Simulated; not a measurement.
The numbers below are computed, except where a source is named.
All-electron atom: No4+ in [Rn] 5f12. Level of theory: scalar-relativistic Kohn-Sham, PBEsol, spin-polarised, spherical densities, point nucleus; open shells are filled with parallel spins first (spin-orbit coupling, left out, can overturn this in heavy ions) (a radial shooting solver on a logarithmic mesh with Libxc functionals).

Local quantities along the radius. ELF = 1/(1 + alpha^2) is the electron localisation function; alpha = (tau - tau_W)/tau_unif compares the Pauli kinetic energy density with that of the uniform gas (summed over spins); s = |grad rho|/(2 (3 pi^2)^(1/3) rho^(4/3)) is the reduced gradient. tau is taken from the large components.

r (bohr)    ELF    alpha       s
0.001172  1.000  0.02107  0.9015
0.001564  0.999  0.02648  0.8081
0.002103  0.999  0.03522  0.7431
0.002804  0.998  0.04951  0.7067
0.00374   0.994  0.07530  0.6952
0.005029  0.984   0.1282  0.7082
0.006707  0.945   0.2404  0.7403
0.008945  0.804   0.4942  0.7696
0.01193   0.506   0.9879  0.7264
0.01604   0.335    1.410  0.5196
0.02139   0.456    1.092  0.3123
0.02853   0.692   0.6674  0.2992
0.03836   0.735   0.6001  0.4085
0.05117   0.502   0.9951  0.4744
0.06825   0.358    1.339  0.2874
0.09176   0.623   0.7785  0.2145
0.1224    0.659   0.7188  0.3824
0.1632    0.339    1.397  0.3639
0.2195    0.556   0.8935  0.1615
0.2927    0.698   0.6575  0.3725
0.3904    0.354    1.349  0.5269
0.5249    0.484    1.033  0.2356
0.7       0.620   0.7825  0.3739
0.9337    0.466    1.070  0.4861
1.255     0.511   0.9778  0.5705
1.674     0.512   0.9772  0.9485
2.233     0.234    1.809   2.010
3.002     0.019    7.131   5.591
4.004     0.000    64.25   21.64

On this mesh the ELF has minima near r = 0.016, 0.068, 0.16, 0.45, 1.1 bohr, which separate the shells, and maxima near 0.033 (0.75), 0.11 (0.70), 0.29 (0.70), 0.61 (0.63), 1.4 (0.54).

Timing: the calculation behind this took 0.49 s of wall time on one thread (processor not recorded).
